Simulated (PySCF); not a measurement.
**Structure and isotropic susceptibility**

Method: GIAO B3LYP/pcSseg-1 magnetisability, rotational g tensor and spin-rotation constants, non-relativistic, gas phase (PySCF 2.14.0). Geometry: GFN2-xTB.

Each molecule in one low-energy conformer. The parent is C=CC(Cl)(Cl)CF.

The calculation is non-relativistic, which matters for the atoms heavier than Zn.

Question: Order by isotropic susceptibility, lowest first.
A. C=CC(Cl)(Cl)[C@H](F)Br
B. C=CC(Cl)(Cl)[C@H](C)F
C. C=CC(Cl)(Cl)[C@H](F)Cl
D. C=CC(Cl)(Cl)CF

Answer: A (-103), C (-94), B (-91), D (-77).

All values:
```tsv
molecule	change	χ, cgs (10⁻⁶ cm³/mol)	magnetisability anisotropy (10⁻³⁰ J/T²)
C=CC(Cl)(Cl)CF	base	-77.4	324
C=CC(Cl)(Cl)[C@H](C)F	H on C replaced by CH3	-91.3	296
C=CC(Cl)(Cl)[C@H](F)Cl	H on C replaced by Cl	-94.5	326
C=CC(Cl)(Cl)[C@H](F)Br	H on C replaced by Br	-103.5	350
```

Time and hardware: 4 timed runs behind this (inputs of 12 to 15 atoms) took 21 to 60 s of wall time each, on one thread of various Arm Neoverse processors. The hosts were shared with other jobs, which can slow a run.
